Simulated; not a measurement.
Species: F2.25+. Configuration: [He] 2s2 2p(up 2.5, down 0.25) (fractional occupations, a model configuration).

Calculated with a radial shooting solver on a logarithmic mesh with Libxc functionals: non-relativistic Kohn-Sham, PBE, spin-polarised, spherical densities, point nucleus.

Energy parts (hartree):
part                      energy
total                  -97.16731
kinetic                 96.99394
electron-nucleus      -221.18142
Hartree                 36.05739
exchange-correlation    -9.03722

Orbitals (lengths in bohr, moments of r in powers of bohr; r(90%) holds 90 % of the orbital's charge):
| orbital | occ. | eigenvalue (hartree) | r(90%) | <r^2> | <1/r> |
|---|---|---|---|---|---|
| 1s up | 1 | -26.35766 | 0.316 | 0.04212 | 8.609 |
| 1s down | 1 | -26.27559 | 0.315 | 0.04185 | 8.626 |
| 2s up | 1 | -2.77689 | 1.41 | 0.9656 | 1.616 |
| 2s down | 1 | -2.57416 | 1.45 | 1.013 | 1.577 |
| 2p up | 2.5 | -2.09030 | 1.44 | 0.9366 | 1.512 |
| 2p down | 0.25 | -1.88095 | 1.51 | 1.016 | 1.471 |

The highest occupied level is 2p down at -51.183 eV. The electron density at the nucleus is 455.2 e/bohr^3. Virial ratio -V/T = 2.00179. The spin density at the nucleus is -0.0753 e/bohr^3 (1s -0.8358, 2s 0.7605), a Fermi contact field of -3.95 T. Summed over all electrons, <r^2> = 4.658 bohr^2, which gives a Langevin (diamagnetic) susceptibility term of -3.69 x 10^-6 cm^3/mol. Spin moment in Bohr magnetons: 2.25.

The run behind this took 0.08 s on one thread (processor not recorded).
